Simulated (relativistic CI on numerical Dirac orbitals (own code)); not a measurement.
Electric-dipole transitions in Sg LXVI

Method of calculation: Dirac-Coulomb-Breit CI, separate exchange-only KLI orbitals for each configuration, model QED (radiative potential, 1s self-energy scaled to tabulated hydrogen-like ionisation energies), unscaled Slater integrals (own radial code, finite nucleus).

Configurations in the expansion (outside the closed core [Ar] 3d10): 4s2 4p6 4d5, 4s2 4p6 4d4 4f, 4s2 4p5 4d6, 4s 4p6 4d5 4f, 4p6 4d7, 4p5 4d8, 4s2 4p6 4d3 5s2, 4s2 4p6 4d2 4f 5s2, 4s 4p6 4d3 4f 5s2. Double excitations out of closed p, d and f shells are left out; levels of such configurations are missing from the list, as are those of other unlisted configurations, and high levels can miss mixing partners.

```
λ vac (nm)                    Lower                         Upper   A (s⁻¹)  log gf  S velocity/length
    2.4150   4s2 4p6 4d5 2D_5/2 [1]   4s2 4p6 4d4 4f 2D°_5/2 [88]  1.29e+13    0.83               0.73
    2.4201   4s2 4p6 4d5 2D_5/2 [1]   4s2 4p6 4d4 4f 2P°_3/2 [87]  7.69e+12    0.43               0.74
    2.4347   4s2 4p6 4d5 2D_5/2 [1]   4s2 4p6 4d4 4f 4P°_3/2 [83]  3.44e+12    0.09               0.76
    2.4512   4s2 4p6 4d5 2D_5/2 [1]   4s2 4p6 4d4 4f 2F°_7/2 [82]  7.61e+12    0.74               0.76
    2.4616   4s2 4p6 4d5 2D_5/2 [1]   4s2 4p6 4d4 4f 2G°_7/2 [79]  1.12e+12   -0.09               0.76
    2.4891   4s2 4p6 4d5 2D_5/2 [1]   4s2 4p6 4d4 4f 4D°_7/2 [73]  7.35e+11   -0.26               0.75
    2.6159   4s2 4p6 4d5 6S_5/2 [2]  4s2 4p6 4d4 4f 4D°_7/2 [162]  1.65e+12    0.13               0.73
    2.6336   4s2 4p6 4d5 4D_3/2 [5]  4s2 4p6 4d4 4f 2P°_3/2 [167]  1.18e+12   -0.31               0.71
    2.6378   4s2 4p6 4d5 4G_7/2 [3]  4s2 4p6 4d4 4f 2G°_9/2 [165]  3.89e+11   -0.39               0.74
    2.6450  4s2 4p6 4d5 2H_11/2 [4]  4s2 4p6 4d4 4f 2G°_9/2 [165]  1.41e+12    0.17               0.69
    2.6590   4s2 4p6 4d5 4G_7/2 [3]  4s2 4p6 4d4 4f 4D°_7/2 [162]  7.23e+11   -0.21               0.69
    2.6669   4s2 4p6 4d5 2G_9/2 [6]  4s2 4p6 4d4 4f 2G°_9/2 [165]  7.41e+11   -0.10               0.69
    2.6884   4s2 4p6 4d5 2F_7/2 [8]  4s2 4p6 4d4 4f 2D°_5/2 [166]  9.16e+11   -0.22               0.68
    2.8537   4s2 4p6 4d5 2G_9/2 [6]     4s2 4p5 4d6 4F°_7/2 [128]  6.94e+11   -0.17               0.71
    2.8599  4s2 4p6 4d5 2H_11/2 [4]     4s2 4p5 4d6 2G°_9/2 [123]  9.38e+11    0.06               0.70
    2.8953   4s2 4p6 4d5 2F_7/2 [8]     4s2 4p5 4d6 2G°_7/2 [126]  6.21e+11   -0.20               0.73
    2.9001  4s2 4p6 4d5 2H_11/2 [4]    4s2 4p5 4d6 2H°_11/2 [115]  6.78e+11    0.01               0.73
    2.9022   4s2 4p6 4d5 2G_9/2 [6]     4s2 4p5 4d6 2G°_9/2 [119]  7.24e+11   -0.04               0.72
    2.9104   4s2 4p6 4d5 2D_5/2 [1]      4s2 4p5 4d6 2D°_5/2 [45]  6.39e+11   -0.31               0.73
    2.9114   4s2 4p6 4d5 4G_7/2 [3]     4s2 4p5 4d6 4G°_7/2 [111]  7.70e+11   -0.11               0.72
    2.9171   4s2 4p6 4d5 6S_5/2 [2]     4s2 4p5 4d6 2F°_5/2 [104]  7.75e+11   -0.23               0.74
    2.9636   4s2 4p6 4d5 6S_5/2 [2]      4s2 4p5 4d6 6D°_7/2 [97]  7.89e+11   -0.08               0.73
    2.9839  4s2 4p6 4d5 2H_11/2 [4]    4s2 4p5 4d6 2I°_13/2 [102]  4.18e+11   -0.11               0.74
    2.9990   4s2 4p6 4d5 2D_5/2 [1]      4s2 4p5 4d6 4D°_7/2 [42]  3.21e+11   -0.46               0.76
    3.0002   4s2 4p6 4d5 2G_9/2 [6]    4s2 4p5 4d6 4G°_11/2 [106]  6.40e+11    0.02               0.75
    3.0029   4s2 4p6 4d5 4G_7/2 [3]     4s2 4p5 4d6 2G°_9/2 [100]  7.59e+11    0.01               0.74
    3.1878   4s2 4p6 4d5 6S_5/2 [2]   4s2 4p6 4d4 4f 4D°_7/2 [73]  4.01e+11   -0.31               0.68
    3.1987   4s2 4p6 4d5 4G_7/2 [3]   4s2 4p6 4d4 4f 2G°_9/2 [80]  2.99e+11   -0.34               0.69
    3.2009   4s2 4p6 4d5 2G_9/2 [6]  4s2 4p6 4d4 4f 2H°_11/2 [84]  3.85e+11   -0.15               0.69
    3.2164  4s2 4p6 4d5 2H_11/2 [4]  4s2 4p6 4d4 4f 2I°_13/2 [78]  4.68e+11    0.01               0.70
```

Terms are leading LS components. Brackets give the number of a level in order of energy, since labels repeat. The list gives strong lines, with weight on those to low levels, among the lowest 200 of 1946 levels, so that lines to higher ones, which can be the strongest, are missing. Levels whose partners in the same complex of configurations lie outside the list can be far off, and so can their lines. Rates are taken at the computed energies, electric ones in the length gauge. A velocity-to-length ratio far from 1 marks an uncertain rate.

At this charge energies of transitions that change n are usually good to better than 1 %, and those within a shell (Δn = 0) to a few per cent.

LS names give the leading component of a level, which can be under half, so a name can repeat, a term be missing and a line seem to break the LS rules.

The run behind this needed 1.1 s of wall time on one thread of Intel Xeon Platinum 8375C (Ice Lake). The host was shared with other jobs.
